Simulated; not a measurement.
Cost and result for the atomization energy of CH6Cl2Si2, SMILES `Cl[SiH2]C[SiH2]Cl` (11 atoms, 10 bonds).

```xyz
11

Cl    3.298   -0.362   -0.338
Si    1.412   -0.610    0.446
C     0.186    0.392   -0.532
Si   -1.580    0.257    0.039
Cl   -2.787    1.425   -1.150
H     1.454   -0.167    1.860
H     1.088   -2.055    0.381
H     0.486    1.445   -0.491
H     0.237    0.077   -1.580
H    -1.727    0.737    1.433
H    -2.066   -1.140   -0.068
```

The species carries charge 0 and has multiplicity 1. The structure was optimised at the PBE0-D4/def2-TZVP level. It is one conformer, not always the lowest. Program: an electronic-structure code. Hardware: A = 2 threads of a server CPU on a shared host; B = 2 threads of an AMD EPYC 7R13 on a shared host and a share of an NVIDIA H100 80 GB. Times are those of one run each, without the atoms' runs, and a repeat can differ threefold. Electronic energies, without spin–orbit coupling; frozen cores. CCSD(T)/CBS adds CCSD(T) − MP2 in def2-TZVPP to the MP2 limit, and its time is that of the two runs behind it. T1 = 0.009. HSE06 is the plane-wave form, built on full-range PBE exchange.

CCSD(T)/CBS is a level of theory with its own doubt, some kJ/mol a heavy atom from the limit and from the frozen cores, so smaller differences don't rank the functionals.

```csv
level,functions,wall time,atomization (kJ/mol),difference from CCSD(T)/CBS,per bond
revPBE-D4/def2-TZVPP [A],283,6.5 s,3587.6,-73.5,-7.4
BLYP-D4/def2-TZVPP [A],283,6.5 s,3586.9,-74.2,-7.4
CCSD(T)/def2-TZVPP [B],283,7 s,3560.6,-100.5,-10.0
MP2/def2-QZVPP [B],517,8.5 s,3659.4,-1.7,-0.2
BHLYP-D4/def2-TZVPP [A],283,13 s,3588.9,-72.2,-7.2
HSE06-D4/def2-TZVPP [A],283,13 s,3640.7,-20.4,-2.0
CCSD(T)/def2-SVP [A],116,13 s,3400.8,-260.3,-26.0
CAM-B3LYP-D4/def2-TZVPP [A],283,13 s,3644.5,-16.6,-1.7
CCSD(T)/CBS(def2),–,16 s,3661.1,0.0,0.0
B2PLYP/def2-TZVPP [A],283,18 s,3593.1,-68.0,-6.8
PBE-QIDH/def2-TZVPP [A],283,18 s,3638.4,-22.7,-2.3
ωB97X-V/def2-TZVPP [A],283,22 s,3679.7,18.6,1.9
ωB97M-V/def2-TZVPP (with forces) [A],283,30 s,3670.8,9.7,1.0
```

The D4 term adds +48.6 kJ/mol with B3LYP and +25.7 kJ/mol with PBE0; it sums over pairs of atoms, weighted by their polarisabilities, and B3LYP, whose exchange is more repulsive, gets the larger term. In def2-TZVPP, CCSD(T) changes the Hartree–Fock value by +757.0 kJ/mol (the triples alone add +43.6 kJ/mol) and MP2 changes it by +796.0 kJ/mol; breaking electron pairs costs correlation energy, which Hartree–Fock lacks. From PBE to PBE0 (25 % exact exchange), in def2-TZVPP and without D4, the atomization energy moves by −7.2 kJ/mol: exact exchange takes away binding that semilocal exchange gives to molecules.

B3LYP here is the variant with VWN-RPA as its local correlation; programs differ in this.
